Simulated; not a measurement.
Values are calculated unless marked as measured or tabulated.
All-electron atom: Bk21+ in [Xe] 4f14 5d8.

Level of theory: scalar-relativistic Kohn-Sham, SCAN, spin-polarised, spherical densities, finite nucleus; open shells are filled with parallel spins first (spin-orbit coupling, left out, can overturn this in heavy ions); meta-GGA in the generalised Kohn-Sham scheme; Fermi nuclear charge, rms radius 5.82 fm (estimated from 0.836 A^(1/3) + 0.57 fm) (a radial shooting solver on a logarithmic mesh with Libxc functionals).

Energy parts (eV):
part                       energy
total                  -868181.72
kinetic                1044960.93
electron-nucleus      -2182870.52
Hartree                 283407.34
exchange-correlation    -13679.46

Orbitals (lengths in bohr, moments of r in powers of bohr):
orbital,occ.,eigenvalue (eV),<r^2>,<r^4>
1s up,1,-132673.9,0.0002247,1.472e-07
1s down,1,-132673.9,0.0002247,1.472e-07
2s up,1,-25748.41,0.003330,0.00001958
2s down,1,-25748.00,0.003330,0.00001958
2p up,3,-21063.27,0.003068,0.00001887
2p down,3,-21062.83,0.003068,0.00001888
3s up,1,-6980.654,0.02132,0.0006869
3s down,1,-6980.437,0.02132,0.0006868
3p up,3,-5691.329,0.02337,0.0008553
3p down,3,-5691.055,0.02337,0.0008551
3d up,5,-4658.588,0.01958,0.0006670
3d down,5,-4658.142,0.01958,0.0006669
4s up,1,-2183.628,0.09687,0.01337
4s down,1,-2182.902,0.09689,0.01337
4p up,3,-1760.659,0.1144,0.01897
4p down,3,-1760.043,0.1143,0.01895
4d up,5,-1364.849,0.1237,0.02332
4d down,5,-1364.110,0.1236,0.02326
4f up,7,-959.6766,0.1178,0.02396
4f down,7,-958.8691,0.1176,0.02384
5s up,1,-838.0734,0.3864,0.2048
5s down,1,-834.6659,0.3855,0.2039
5p up,3,-697.7900,0.4741,0.3098
5p down,3,-694.0458,0.4736,0.3094
5d up,5,-553.5432,0.5812,0.4748
5d down,3,-549.8340,0.5818,0.4766

The highest occupied level is 5d down at -549.83 eV. The density falls to 0.001 e/bohr^3 at r = 1.70 bohr.

Timing: the calculation behind this took 0.27 s on one thread (processor not recorded).
